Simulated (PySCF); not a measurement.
**Circular dichroism: SMILES CC=C=C(C)SC, C6H10S**

Molfile (atoms numbered from 1):
```
C6H10S
     RDKit          3D

 17 16  0  0  0  0  0  0  0  0999 V2000
    2.7834    0.7984    0.5272 C   0  0  0  0  0  0  0  0  0  0  0  0
    1.7758    0.1768   -0.3946 C   0  0  0  0  0  0  0  0  0  0  0  0
    0.6286   -0.3428   -0.0240 C   0  0  0  0  0  0  0  0  0  0  0  0
   -0.5161   -0.8565    0.3663 C   0  0  0  0  0  0  0  0  0  0  0  0
   -0.7002   -2.2970    0.7559 C   0  0  0  0  0  0  0  0  0  0  0  0
   -2.0176    0.0850    0.4822 S   0  0  0  0  0  0  0  0  0  0  0  0
   -1.4612    1.7195   -0.0177 C   0  0  0  0  0  0  0  0  0  0  0  0
    3.7581    0.2898    0.4452 H   0  0  0  0  0  0  0  0  0  0  0  0
    2.4535    0.7507    1.5741 H   0  0  0  0  0  0  0  0  0  0  0  0
    2.9542    1.8556    0.2639 H   0  0  0  0  0  0  0  0  0  0  0  0
    2.0357    0.1588   -1.4637 H   0  0  0  0  0  0  0  0  0  0  0  0
    0.2469   -2.8449    0.6684 H   0  0  0  0  0  0  0  0  0  0  0  0
   -1.4494   -2.7809    0.1089 H   0  0  0  0  0  0  0  0  0  0  0  0
   -1.0596   -2.3743    1.7945 H   0  0  0  0  0  0  0  0  0  0  0  0
   -1.0643    1.7052   -1.0428 H   0  0  0  0  0  0  0  0  0  0  0  0
   -0.6885    2.0995    0.6664 H   0  0  0  0  0  0  0  0  0  0  0  0
   -2.3417    2.3748    0.0249 H   0  0  0  0  0  0  0  0  0  0  0  0
  1  2  1  0
  2  3  2  0
  3  4  2  0
  4  5  1  0
  4  6  1  0
  6  7  1  0
  1  8  1  0
  1  9  1  0
  1 10  1  0
  2 11  1  0
  5 12  1  0
  5 13  1  0
  5 14  1  0
  7 15  1  0
  7 16  1  0
  7 17  1  0
M  END
```

Level of theory: TDDFT CAM-B3LYP/aug-cc-pVDZ circular dichroism and optical rotation, one conformer, gas phase in PySCF 2.14.0. Geometry: PBE0-D3(BJ)/def2-SVP.

No stereocentre is labelled: unless the shape is locked (an allene, a helicene, a hindered biaryl), the mirror image is equally populated and a measured rotation or CD is zero.

(1) Which excitations and rotatory strengths does the calculation give?

## Answers

(1) Rotatory strengths R in 10⁻⁴⁰ esu² cm², velocity form and length form (origin at the centre of mass); f in length form.
```
state  E (eV)  λ (nm)       f  R (velocity)  R (length)                                   main
    1    4.60     269  0.0002          -0.7        -0.7     HOMO→LUMO+4 0.45, HOMO→LUMO+1 0.19
    2    5.18     239   0.015         +25.1       +25.3       HOMO→LUMO 0.72, HOMO→LUMO+2 0.11
    3    5.49     226   0.006          -8.8        -8.9     HOMO→LUMO+1 0.44, HOMO→LUMO+4 0.10
    4    5.68     218   0.172         -16.8       -17.0    HOMO→LUMO+2 0.48, HOMO→LUMO+11 0.11
    5    5.90     210   0.002          -2.7        -2.3     HOMO→LUMO+3 0.72, HOMO→LUMO+2 0.09
    6    5.98     207  0.0007          +9.1        +9.3  HOMO−1→LUMO 0.42, HOMO−1→LUMO+11 0.26
    7    6.18     201   0.056         -44.4       -45.5     HOMO→LUMO+7 0.38, HOMO→LUMO+1 0.12
    8    6.28     197   0.016         +14.4       +14.7     HOMO→LUMO+8 0.19, HOMO→LUMO+1 0.12
    9    6.47     192   0.012          +2.6        +3.0     HOMO→LUMO+5 0.20, HOMO→LUMO+6 0.14
   10    6.54     189   0.011          -1.2        -1.0  HOMO−1→LUMO 0.41, HOMO−1→LUMO+11 0.18
   11    6.59     188   0.006          +0.8        +1.0     HOMO→LUMO+6 0.36, HOMO→LUMO+5 0.16
   12    6.69     185   0.033          -8.7        -9.3     HOMO→LUMO+8 0.38, HOMO→LUMO+7 0.10
```

Among the states computed, the strongest CD band (largest |R|) is state 7. The largest dissymmetry factor in size, g = 4R/(D+G), with D and G the electric and magnetic dipole strengths, is +0.12 for state 6 (velocity form, f = 0.0007), among bands with |R| over 0.5. The mirror image has the same energies and oscillator strengths and all R with the opposite sign.

The PySCF run behind this (17 atoms in its input) took 95 s of wall time on one thread of Arm Neoverse V2, with a peak memory of 1.1 GiB. The host was shared with other jobs, which can slow a run.
